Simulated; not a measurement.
# Which method gave which barrier?

Saddle point of CH7BOSe, singlet (CH₅BO ([BH2][O][CH3]) + H₂Se → BH₃Se ([BH2][SeH]) + CH₄O ([CH3][OH]) (still joined by a long B–O bond); bonds formed: B1–Se7, O2–H6; bonds broken: H6–Se7; bonds weakened to dative contacts: B1–O2), PBE0-D4/def2-TZVP structure:

```tsv
atom	x (Å)	y (Å)	z (Å)
B1	-0.9589	0.1190	-0.4976
O2	-0.1336	0.0238	0.7387
C3	0.6600	-1.1415	0.8806
H4	-1.9829	0.7155	-0.3476
H5	-0.9131	-0.8393	-1.2169
H6	0.5632	1.0010	0.0623
Se7	0.4453	1.6441	-1.4488
H8	1.2000	-1.0740	1.8255
H9	0.0217	-2.0270	0.8880
H10	1.3775	-1.2365	0.0566
H11	-0.2792	2.8147	-0.9407
```

Basis: def2-TZVPP, with def2-QZVPP for the basis limit; cores frozen in the correlated methods. Filled d shells of the heavier atoms are correlated. The def2 sets are not built for correlating such inner shells, so the correlated values are less sure here. B3LYP uses VWN-RPA correlation. Extrapolation: Hartree–Fock as exp(−7.88 √X), correlation as X^−2.97. Four methods, as single points on the PBE0-D4 structures, gave these electronic barriers from the start structure: 0.316, 0.981, 1.164, 1.719 eV.

(1) The methods were, in alphabetical order, B3LYP-D4, BHLYP-D4, HF, SPW92. Which gave which? (Judge from chemistry; the calculation decides.)

No T1 diagnostic of these runs exceeds 0.012.

Answers

(1) The calculation gives: SPW92 0.316; B3LYP-D4 0.981; BHLYP-D4 1.164; HF 1.719 eV. For comparison, CCSD(T) at an estimated basis limit (MP2 extrapolated from triple and quadruple zeta, plus CCSD(T) − MP2 in triple zeta) gives 0.934 eV.

Labels in which every atom is bracketed show which atoms are joined, not bond orders.

For scale, one of the runs: CCSD(T)/def2-TZVPP, 239 basis functions, launched by `dft run in.yaml --threads 8 --pin off --events-out ev --progress --plain --max-ram 19148MiB`. Time: 23 s of wall clock on 8 CPU threads of an Intel Xeon 6975P-C; the host was shared. Peak host memory: 5.3 GiB.
